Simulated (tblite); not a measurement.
Level: GFN2-xTB in tblite, geometry and Hessian alike; calculated harmonic values, unscaled, isolated species. Against measured fundamentals such values can be off by several per cent, at times by over 20. Modes of hydrogen on silicon can be 10 to 20 % off. One conformer each. Thermal functions are those of the rigid rotor and harmonic oscillator, without mixing of conformers.

Question: Order these by their heat capacity Cp at 298.15 K, highest first (cal/(mol K)).
A. `CO/C(=C/Cl)CC(F)(F)F`
B. `C=C(C(COC)=O)[SiH2]N`
C. `C[C@H](CO)O[SiH2]CC#N`
D. `CC(=O)N[Si@@H]1NC[Si@H](O)N1`

Answer: D (50.6), B (45.4), C (43.6), A (39.6).

```
                      SMILES  atoms  mass (u)  symmetry number  modes under 300 cm⁻¹  ZPE (kcal/mol)  S translation (cal/(mol K))  S rotation  S vibration      S    Cp
CC(=O)N[Si@@H]1NC[Si@H](O)N1     21    177.04                1                    11            96.3                         41.4        30.6         43.3  115.4  50.6
        C=C([SiH2]N)C(=O)COC     20    145.06                1                    11            94.7                         40.9        29.6         38.2  108.7  45.4
       C[C@H](CO)O[SiH2]CC#N     20    145.06                1                     9            96.5                         40.9        29.6         35.0  105.4  43.6
        CO/C(=C/Cl)CC(F)(F)F     16    174.01                1                     8            65.8                         41.4        30.5         33.7  105.6  39.6
```

Entropies and Cp are for 298.15 K and 1 bar.

Run times: 4 timed runs behind this (GFN2-xTB harmonic vibrations; inputs of 16 to 21 atoms) needed 0.89 to 2 s of wall time each, on one thread of Arm Neoverse N1 or Arm Neoverse V1. The hosts were shared, so the times are rough.
